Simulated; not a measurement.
The numbers below are computed, except where a source is named.
Coulomb parameter of the 6d shell of the seaborgium ion Sg+ in the model configuration [Rn] 5f14 6d2 7s2 7p1, as a second difference U = [E(n + 0.5) + E(n - 0.5) - 2 E(n)] / (0.5)^2 with all orbitals relaxed. "Bare": the charge of the atom changes with n. "Screened": the 7p shell takes up the change at fixed total charge, which measures U(6d,6d) + U(7p,7p) - 2 U(6d,7p). Level of theory: Dirac Kohn-Sham, BLYP, spin-unpolarised, spherical densities, point nucleus; open shells are shared between the two j in proportion to 2j + 1 (a radial shooting solver on a logarithmic mesh with Libxc functionals).

| case | configuration | E - E(n) (eV) |
|---|---|---|
| start | [Rn] 5f14 6d2 7s2 7p1 | 0.000 |
| bare +0.5 | [Rn] 5f14 6d2.5 7s2 7p1 | -5.980 |
| bare -0.5 | [Rn] 5f14 6d1.5 7s2 7p1 | 8.251 |
| screened +0.5 | [Rn] 5f14 6d2.5 7s2 7p0.5 | -2.800 |
| screened -0.5 | [Rn] 5f14 6d1.5 7s2 7p1.5 | 3.154 |

U(bare) = 9.084 eV, U(screened by 7p) = 1.418 eV.

Cost: 5 timed runs behind this needed 0.21 to 0.24 s of wall time each (median 0.22 s), on one thread (processor not recorded).
